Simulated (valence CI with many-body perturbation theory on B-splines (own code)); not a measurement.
Hyperfine factors and g values of Fl LXXXIV

Calculated by valence CI with perturbative core correlation (CI+MBPT): three valence electrons over a frozen Dirac-Fock core [Ar] 3d10, a basis of 11 s, 11 p, 10 d, 8 f, 5 g, 2 h functions for each j, with the one-electron correlation potential Σ1 (screened to all orders), the two-electron term Σ2, the three-electron term Σ3, Breit, model QED; selected single and double excitations, second order for the rest, scaled by the run's own slope (own B-spline code, finite nucleus).

No measured spectrum was set against this ion. As an estimate, large intervals hold to a few tenths of a per cent, small ones and those within an open d or f shell to about a per cent. The list stops below the first excitations out of the core. The start configuration was taken from a lighter ion of the sequence.

A/g_I is the dipole constant over the nuclear g factor μ/I (μ in nuclear magnetons, uniformly magnetised nucleus), B/Q the quadrupole constant per barn. Both hold the static response of the core; the bare values leave it out. Large factors of s and p1/2 electrons are usually good to 5 to 10 %; those of open d and f shells near neutrality can be off by tens of per cent, and small factors of p3/2, d and f electrons come from cancelling terms and can be off by a factor of two or in sign, in half-filled shells by more. B is blank for J = 1/2, where it vanishes, and for nearly pure S terms. Energies count from the lowest level.

Levels are named by their leading jj configuration (3d3/2^4 stands for four electrons in 3d with j = 3/2), which in mixed levels can hold well under half, so a name can repeat and another be missing. Letters in brackets count levels of one name in rising energy.

| Level | E (eV) | g | A/g_I (MHz) | A/g_I bare | B/Q (MHz/b) | B/Q bare |
| --- | --- | --- | --- | --- | --- | --- |
| (4s^2 4p1/2) J=1/2 | 0.0 | 0.642 | 1.12e+07 | 1.10e+07 |  |  |
| (4s 4p1/2^2) J=1/2 | 215.7 | 2.013 | 2.48e+07 | 2.42e+07 |  |  |
| (4s^2 4p3/2) J=3/2 | 1073.9 | 1.318 | 328000 | 315000 | 805000 | 788000 |
| (4s 4p1/2 4p3/2) J=3/2 [a] | 1262.0 | 1.605 | 4240000 | 4130000 | 666000 | 652000 |
| (4s 4p1/2 4p3/2) J=5/2 | 1278.7 | 1.320 | 7390000 | 7210000 | 735000 | 720000 |
| (4s 4p1/2 4p3/2) J=3/2 [b] | 1298.5 | 1.019 | 1190000 | 1160000 | 355000 | 347000 |
| (4s 4p1/2 4p3/2) J=1/2 | 1301.7 | 1.307 | -1.14e+07 | -1.12e+07 |  |  |
| (4s^2 4d3/2) J=3/2 | 1390.8 | 0.793 | 136000 | 137000 | 161000 | 159000 |
| (4p1/2^2 4p3/2) J=3/2 | 1513.5 | 1.303 | 443000 | 423000 | 760000 | 744000 |
| (4s 4p1/2 4d3/2) J=3/2 [a] | 1562.7 | 0.515 | -1580000 | -1540000 | 147000 | 145000 |
| (4s^2 4d5/2) J=5/2 | 1576.2 | 1.187 | 90200 | 90300 | 142000 | 139000 |
| (4s 4p1/2 4d3/2) J=5/2 | 1579.3 | 1.003 | 7300000 | 7120000 | 120000 | 119000 |
| (4s 4p1/2 4d3/2) J=1/2 | 1603.1 | 0.425 | -1.17e+07 | -1.14e+07 |  |  |
| (4s 4p1/2 4d3/2) J=3/2 [b] | 1608.3 | 1.223 | 6490000 | 6340000 | 99500 | 98000 |
| (4s 4p1/2 4d5/2) J=5/2 [a] | 1765.9 | 1.347 | 1950000 | 1900000 | 134000 | 131000 |
| (4s 4p1/2 4d5/2) J=7/2 | 1779.8 | 1.224 | 5150000 | 5030000 | 80600 | 78200 |
| (4s 4p1/2 4d5/2) J=5/2 [b] | 1790.1 | 1.033 | 261000 | 259000 | 133000 | 130000 |
| (4s 4p1/2 4d5/2) J=3/2 | 1792.6 | 1.121 | -7020000 | -6850000 | 72400 | 70600 |
| (4p1/2^2 4d3/2) J=3/2 | 1808.8 | 0.780 | 170000 | 166000 | 155000 | 153000 |
| (4s^2 4f5/2) J=5/2 | 1890.0 | 0.844 | 26700 | 32300 | 48200 | 42900 |
| (4s^2 4f7/2) J=7/2 | 1951.8 | 1.131 | 64800 | 65800 | 52500 | 43200 |
| (4p1/2^2 4d5/2) J=5/2 | 2010.0 | 1.183 | -16700 | -10500 | 119000 | 116000 |
| (4s 4p1/2 4f5/2) J=5/2 [a] | 2076.8 | 0.692 | -1270000 | -1230000 | 45200 | 40100 |
| (4s 4p1/2 4f5/2) J=7/2 | 2091.4 | 0.984 | 5130000 | 5010000 | -485 | -4710 |
| (4s 4p1/2 4f5/2) J=5/2 [b] | 2100.2 | 1.057 | 3310000 | 3240000 | 68000 | 63500 |
| (4s 4p1/2 4f5/2) J=3/2 | 2100.8 | 0.650 | -7150000 | -6970000 | 7800 | 5250 |
| (4s 4p1/2 4f7/2) J=7/2 [a] | 2142.3 | 1.219 | 1000000 | 981000 | 41700 | 32600 |
| (4s 4p1/2 4f7/2) J=9/2 | 2157.0 | 1.173 | 4020000 | 3930000 | -14100 | -22000 |
| (4s 4p1/2 4f7/2) J=7/2 [b] | 2161.5 | 1.047 | 225000 | 224000 | 82300 | 73600 |
| (4s 4p1/2 4f7/2) J=5/2 | 2164.4 | 1.067 | -4970000 | -4840000 | 13300 | 6840 |
| (4p1/2^2 4f5/2) J=5/2 | 2320.1 | 0.842 | 43800 | 45300 | 21400 | 16600 |
| (4s 4p3/2^2) J=5/2 | 2344.7 | 1.445 | 5240000 | 5110000 | 76900 | 75300 |
| (4s 4p3/2^2) J=1/2 | 2374.8 | 1.962 | 2.49e+07 | 2.43e+07 |  |  |
| (4s 4p3/2^2) J=3/2 | 2379.8 | 1.187 | -4560000 | -4460000 | -59900 | -58800 |
| (4p1/2^2 4f7/2) J=7/2 | 2386.0 | 1.130 | 15600 | 21400 | 15600 | 6960 |
| (4p1/2 4p3/2^2) J=3/2 | 2578.0 | 1.447 | -1730000 | -1700000 | 16900 | 16500 |
| (4p1/2 4p3/2^2) J=5/2 | 2580.5 | 1.179 | 2650000 | 2580000 | 15100 | 14900 |
| (4p1/2 4p3/2^2) J=1/2 | 2595.5 | 0.650 | 1.13e+07 | 1.11e+07 |  |  |
| (4s 4p3/2 4d3/2) J=3/2 [a] | 2652.8 | 1.257 | 2270000 | 2210000 | 6570 | 5550 |
| (4s 4p3/2 4d3/2) J=1/2 [a] | 2653.5 | 2.179 | 1.12e+07 | 1.09e+07 |  |  |

Run time: a run of the calculation behind this needed 86 s of wall time on one thread of Arm Neoverse V1. The host was shared, so the time is rough.
